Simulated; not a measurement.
All-electron atom: the seaborgium ion Sg4+ in [Rn] 5f14 6d2 (the NIST ground configuration). All-electron calculation, non-relativistic Kohn-Sham, revPBE, spin-polarised, spherical densities, point nucleus; open shells are filled with parallel spins first (spin-orbit coupling, left out, can overturn this in heavy ions); relativity is left out, which matters for an element this heavy. Program: a radial shooting solver on a logarithmic mesh with Libxc functionals.

Normalised radial functions P(r) = r R(r), r in bohr:

r	6s up	6p up	6d down
0.001206	0.0472	0.0018	0.0000
0.001934	0.0698	0.0044	0.0001
0.003075	0.0973	0.0104	0.0002
0.00493	0.1242	0.0242	0.0007
0.007841	0.1320	0.0521	0.0027
0.01257	0.0882	0.1024	0.0095
0.02015	-0.0366	0.1672	0.0299
0.03205	-0.1877	0.1878	0.0789
0.05139	-0.1580	0.0491	0.1615
0.08173	0.1703	-0.2165	0.1947
0.131	0.2260	-0.1536	0.0034
0.2084	-0.3393	0.3246	-0.2677
0.3341	-0.0257	0.0203	-0.0016
0.5356	0.5599	-0.5222	0.4120
0.8519	-0.5466	0.3912	-0.1116
1.366	-1.0143	0.9964	-0.8013
2.172	-0.3508	0.4625	-0.6762
3.482	-0.0260	0.0542	-0.2057
5.538	-0.0002	0.0010	-0.0158
8.879	0.0000	0.0000	-0.0001

6s up: eigenvalue -95.418 eV, 5 radial nodes at r = 0.0180, 0.0661, 0.160, 0.338, 0.707 bohr, <r> = 1.32 bohr, 90 % of the charge inside 1.86 bohr. 6p up: eigenvalue -74.448 eV, 4 radial nodes at r = 0.0562, 0.153, 0.338, 0.733 bohr, <r> = 1.44 bohr, 90 % of the charge inside 2.05 bohr. 6d down (empty): eigenvalue -40.913 eV, 3 radial nodes at r = 0.132, 0.335, 0.801 bohr, <r> = 1.84 bohr, 90 % of the charge inside 2.70 bohr.

Time and hardware: the run behind this needed 0.28 s (wall time) on one thread (processor not recorded).
